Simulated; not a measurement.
Spin states of CuCl, started from a rough parent molecule geometry. Each multiplicity (1, 3) was relaxed separately from this start (or a copy with other small noise):

```xyz
2

Cu    -0.6568    -0.5707    -0.5840
Cl     0.6568     0.5707     0.5840
```

Charge 0. Energies are electronic, without zero-point terms. Runs at multiplicity 5 are not shown (unconverged, doubtful or too high), so this orders the listed states alone. The multiplicity alone is fixed; the spatial state is the one that the search reached.

Q: Give the order of the spin states from CAM-B3LYP/def2-TZVP (unrestricted).

A: Singlet < triplet. The singlet lies lowest; the triplet follows 57.0 kcal/mol above it.

```json
[
 {"state": "singlet", "ΔE (kcal/mol)": "0.0", "<S²>": "0.00", "point group": "C∞v", "bonding": "same bonds", "Hessian": "minimum"},
 {"state": "triplet", "ΔE (kcal/mol)": "57.0", "<S²>": "2.00", "point group": "C∞v", "bonding": "same bonds", "Hessian": "minimum"}
]
```

- singlet: Distances (Å): Cu1–Cl2 2.078.
- triplet: Distances (Å): Cu1–Cl2 2.142.
